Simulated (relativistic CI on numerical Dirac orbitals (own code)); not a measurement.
**Calculated levels, Lv LIX**

Computed by Dirac-Coulomb-Breit CI, separate exchange-only KLI orbitals for each configuration, a model potential for QED, unscaled Slater integrals (own radial code, finite nucleus).

Configuration list (outside the closed core [Ar] 3d10): 4s²4p⁶4d¹⁰4f¹², 4s²4p⁶4d⁹4f¹³, 4s²4p⁶4d¹⁰4f¹¹5s, 4s²4p⁶4d⁸4f¹⁴, 4s²4p⁶4d¹⁰4f¹⁰5s², 4s²4p⁵4d¹⁰4f¹³, 4s²4p⁶4d¹⁰4f¹¹5p, 4s²4p⁶4d¹⁰4f¹⁰5s5p, 4s²4p⁶4d⁹4f¹²5s, 4s²4p⁶4d⁸4f¹³5s, 4s²4p⁴4d¹⁰4f¹⁴, 4s4p⁶4d¹⁰4f¹³, 4s²4p⁶4d¹⁰4f¹¹5f, 4s²4p⁵4d¹⁰4f¹¹5s², 4p⁶4d¹⁰4f¹⁴, 4s4p⁶4d⁹4f¹⁴. Levels of other configurations are missing.

```
No.  Configuration  Term  J   E (eV)    %  Lifetime (s)           jj configuration (%)
 41    4f¹¹(2D°)5s   ¹D°  2  545.888   40      2.00e-08        4f5/2^5 4f7/2^6 5s (99)
 42    4f¹¹(2P°)5s   ³P°  0  546.330   75      1.31e-08       4f5/2^5 4f7/2^6 5s (100)
 43    4f¹¹(2I°)5s   ³I°  7  547.397   72      4.53e-08       4f5/2^5 4f7/2^6 5s (100)
 44    4f¹¹(2P°)5s   ³P°  1  547.400   45      1.66e-08       4f5/2^5 4f7/2^6 5s (100)
 45    4f¹¹(2I°)5s   ³I°  6  547.542   58      3.32e-08        4f5/2^5 4f7/2^6 5s (99)
 46  4s²4p⁶4d⁹4f¹³   ³H°  6  548.197  100      7.41e-13          4d5/2^5 4f7/2^7 (100)
 47    4f¹¹(2L°)5s   ³L°  9  548.820  100                     4f5/2^5 4f7/2^6 5s (100)
 48    4f¹¹(2I°)5s   ¹I°  6  548.955   55      2.42e-09        4f5/2^5 4f7/2^6 5s (99)
 49    4f¹¹(2I°)5s   ³I°  5  549.079   46      4.02e-08        4f5/2^5 4f7/2^6 5s (99)
 50    4f¹¹(4D°)5s   ⁵D°  2  550.118   37      4.24e-08        4f5/2^5 4f7/2^6 5s (99)
 51    4f¹¹(4D°)5s   ⁵D°  4  550.288   62      3.73e-09        4f5/2^5 4f7/2^6 5s (98)
 52    4f¹¹(2L°)5s   ¹L°  8  550.397   53                     4f5/2^5 4f7/2^6 5s (100)
 53    4f¹¹(2D°)5s   ³D°  1  550.750   65      2.46e-08        4f5/2^5 4f7/2^6 5s (99)
 54  4s²4p⁶4d⁹4f¹³   ³F°  4  550.918   62      3.22e-13          4d5/2^5 4f7/2^7 (100)
 55    4f¹¹(4D°)5s   ³D°  2  551.528   35      7.02e-08        4f5/2^5 4f7/2^6 5s (98)
 56    4f¹¹(2F°)5s   ³F°  3  551.686   22      8.22e-08        4f5/2^5 4f7/2^6 5s (99)
 57    4f¹¹(4D°)5s   ³D°  3  553.149   54      4.26e-08        4f5/2^5 4f7/2^6 5s (97)
 58    4f¹¹(2G°)5s   ³G°  5  557.425   40      2.04e-08        4f5/2^5 4f7/2^6 5s (98)
 59    4f¹¹(2H°)5s   ³H°  4  557.445   54      5.11e-08        4f5/2^5 4f7/2^6 5s (97)
 60  4s²4p⁶4d⁹4f¹³   ¹D°  2  562.283   57      2.36e-13           4d5/2^5 4f7/2^7 (99)
 61    4f¹¹(2G°)5s   ³G°  3  563.802   76      6.24e-08        4f5/2^5 4f7/2^6 5s (97)
 62    4f¹¹(2G°)5s   ³G°  4  564.113   39      7.48e-08        4f5/2^5 4f7/2^6 5s (96)
 63  4s²4p⁶4d⁹4f¹³   ³G°  5  570.927   88      1.26e-13           4d5/2^5 4f7/2^7 (97)
 64  4s²4p⁶4d⁹4f¹³   ³D°  3  571.811   52      1.61e-13           4d5/2^5 4f7/2^7 (99)
 65    4f¹¹(2F°)5s   ³F°  2  576.691   91      1.70e-07        4f5/2^5 4f7/2^6 5s (98)
 66    4f¹¹(2F°)5s   ³F°  3  577.571   53      5.18e-08        4f5/2^5 4f7/2^6 5s (97)
 67    4f¹¹(4I°)5s   ⁵I°  5  579.958   58      8.59e-08        4f5/2^4 4f7/2^7 5s (99)
 68    4f¹¹(4I°)5s   ⁵I°  6  580.025   40      8.15e-08        4f5/2^4 4f7/2^7 5s (99)
 69  4s²4p⁶4d⁹4f¹³   ¹P°  1  582.305   51      1.93e-13           4d5/2^5 4f7/2^7 (99)
 70    4f¹¹(4I°)5s   ⁵I°  4  584.058   40      7.85e-08        4f5/2^4 4f7/2^7 5s (98)
 71    4f¹¹(4I°)5s   ³I°  5  584.684   39      3.29e-08        4f5/2^4 4f7/2^7 5s (99)
 72    4f¹¹(4F°)5s   ⁵F°  3  588.442   31      6.60e-08        4f5/2^4 4f7/2^7 5s (99)
 73    4f¹¹(4F°)5s   ⁵F°  2  588.590   41      6.87e-08        4f5/2^4 4f7/2^7 5s (99)
 74    4f¹¹(2K°)5s   ³K°  7  590.120   38      1.54e-07        4f5/2^4 4f7/2^7 5s (99)
 75    4f¹¹(2K°)5s   ³K°  6  590.188   62      8.91e-08        4f5/2^4 4f7/2^7 5s (99)
 76    4f¹¹(4F°)5s   ⁵F°  1  590.197   37      4.18e-09        4f5/2^4 4f7/2^7 5s (99)
 77    4f¹¹(2G°)5s   ³G°  4  590.263   38      5.95e-08        4f5/2^4 4f7/2^7 5s (98)
 78    4f¹¹(4F°)5s   ³F°  2  590.510   36      1.75e-08        4f5/2^4 4f7/2^7 5s (99)
 79    4f¹¹(2G°)5s   ³G°  3  590.673   46      2.33e-08        4f5/2^4 4f7/2^7 5s (99)
 80    4f¹¹(2L°)5s   ³L°  7  594.609   70      1.25e-07        4f5/2^4 4f7/2^7 5s (99)
 81    4f¹¹(2L°)5s   ³L°  8  594.781   37      8.77e-07        4f5/2^4 4f7/2^7 5s (99)
 82    4f¹¹(2F°)5s   ³F°  4  595.882   43      6.88e-08        4f5/2^4 4f7/2^7 5s (98)
 83    4f¹¹(4D°)5s   ⁵D°  0  596.030   75      3.73e-08       4f5/2^4 4f7/2^7 5s (100)
 84    4f¹¹(4D°)5s   ⁵D°  2  596.309   36      2.92e-08        4f5/2^4 4f7/2^7 5s (99)
 85    4f¹¹(4G°)5s   ⁵G°  3  596.441   28      3.61e-08        4f5/2^4 4f7/2^7 5s (98)
 86    4f¹¹(4D°)5s   ⁵D°  1  596.599   37      8.05e-09        4f5/2^4 4f7/2^7 5s (99)
 87    4f¹¹(4G°)5s   ³G°  3  597.717   35      1.39e-08        4f5/2^4 4f7/2^7 5s (99)
 88    4f¹¹(2H°)5s   ³H°  6  597.967   46      5.29e-08       4f5/2^4 4f7/2^7 5s (100)
 89    4f¹¹(2I°)5s   ³I°  5  598.431   44      1.82e-08       4f5/2^4 4f7/2^7 5s (100)
 90    4f¹¹(4D°)5s   ³D°  2  598.453   41      4.56e-08        4f5/2^4 4f7/2^7 5s (98)
 91    4f¹¹(4D°)5s   ³D°  1  598.832   67      2.22e-08        4f5/2^4 4f7/2^7 5s (99)
 92    4f¹¹(2G°)5s   ³G°  5  604.850   61      1.52e-08        4f5/2^4 4f7/2^7 5s (97)
 93  4s²4p⁶4d⁹4f¹³   ³G°  4  605.097   44      2.09e-13   4d5/2^5 4f5/2^5 4f7/2^8 (99)
 94    4f¹¹(2G°)5s   ¹G°  4  605.619   36      9.99e-09        4f5/2^4 4f7/2^7 5s (96)
 95    4f¹¹(4I°)5p    ⁵H  7  607.240   44      1.17e-11             4f7/2^5 5p1/2 (98)
 96  4s²4p⁶4d⁹4f¹³   ³F°  3  608.294   56      1.97e-13   4d5/2^5 4f5/2^5 4f7/2^8 (98)
 97    4f¹¹(4I°)5p    ³K  8  609.240   43      1.08e-11             4f7/2^5 5p1/2 (98)
 98  4s²4p⁶4d⁹4f¹³   ³D°  2  611.719   52      2.02e-13   4d5/2^5 4f5/2^5 4f7/2^8 (98)
 99  4s²4p⁶4d⁹4f¹³   ³H°  5  613.025   66      2.51e-13   4d5/2^5 4f5/2^5 4f7/2^8 (94)
100    4f¹¹(2G°)5p    ³F  4  614.201   34      1.14e-11             4f7/2^5 5p1/2 (99)
101    4f¹¹(4F°)5p    ³G  5  615.460   29      1.08e-11            4f7/2^5 5p1/2 (100)
102    4f¹¹(2H°)5p    ³G  5  617.003   38      1.15e-11             4f7/2^5 5p1/2 (99)
103    4f¹¹(4G°)5p    ³H  6  618.504   33      1.08e-11             4f7/2^5 5p1/2 (99)
104  4s²4p⁶4d⁹4f¹³   ³D°  1  619.013   50      1.90e-13  4d5/2^5 4f5/2^5 4f7/2^8 (100)
105  4s²4p⁶4d⁹4f¹³   ³P°  0  619.112  100      2.12e-13  4d5/2^5 4f5/2^5 4f7/2^8 (100)
106    4f¹¹(2P°)5p    ³P  1  619.202   29      1.12e-11             4f7/2^5 5p1/2 (99)
107    4f¹¹(2D°)5p    ³F  2  619.708   30      1.10e-11            4f7/2^5 5p1/2 (100)
108    4f¹¹(2F°)5s   ³F°  4  622.222   77      1.56e-07        4f5/2^4 4f7/2^7 5s (98)
109    4f¹¹(2F°)5s   ¹F°  3  623.560   46      6.17e-08        4f5/2^4 4f7/2^7 5s (98)
110    4f¹¹(2D°)5p    ³P  2  627.482   32      1.12e-11             4f7/2^5 5p1/2 (98)
```

Energies count from the lowest computed level; ° marks odd parity; lifetimes are radiative, by E1, M1, E2, M2 decay to levels of this space only; some are left blank where a channel outside the calculation adds to the decay or the decay crosses a small, uncertain gap. Percentages are summed over parent terms; the parents shown are those of the largest component, closed shells are left out there. Filled j subshells are mostly left out of the jj labels.

The mean weight of the leading LS term, summed over parents, in these 70 levels is 51 %, and that of the leading jj configuration (from the same eigenvectors) 99 %, so jj coupling describes them better and the LS labels are nominal.

At this charge energies of transitions that change n are usually good to better than 1 %, and those within a shell (Δn = 0) to a few per cent.

LS names give the leading component of a level, which can be under half, so a name can repeat, a term be missing and a line seem to break the LS rules.

Cost: the calculation behind this took 3.9 s (wall time) on one thread (processor not recorded).
